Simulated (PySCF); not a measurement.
The multiplicity was assumed; other spin states weren't computed.

Delta-SCF ions had no search for a lower state. Excitations are Tamm–Dancoff values on a coarser integration grid. The basis has no diffuse functions, so Rydberg states are missing or too high.

**Ge2O4 started as a ring (charge 0, multiplicity 1)**

Level of theory: ωB97X-D3(BJ)/def2-SVP // B3LYP-D3(BJ)/def2-SVP run with PySCF 2.14.0.

- HOMO: -11.58 eV
- dipole moment: 0.00 D
- LUMO: -1.27 eV
- HOMO–LUMO gap: 10.31 eV
- S1 excitation (TDA): 4.61 eV
- S1 oscillator strength: 0.000
- T1 excitation (TDA): 4.09 eV
- S1–T1 gap (TDA): 0.52 eV
- vertical ionisation energy (Delta-SCF): 11.78 eV
- vertical electron affinity (Delta-SCF): 1.23 eV
- adiabatic electron affinity (no zero-point term): 2.47 eV
- electron reorganisation energy (four-point): 2.877 eV
- total energy: -121201.43 eV
- cost: about 5 core-minutes (a rough figure)

```xyz
6

Ge     1.1969     0.0004     0.5411
Ge    -1.1969    -0.0004    -0.5411
O     -0.0021     1.2450     0.0040
O      0.0022    -1.2450    -0.0040
O      2.6789     0.0005     1.2111
O     -2.6788    -0.0005    -1.2111
```
Charge 0, spin multiplicity 1.
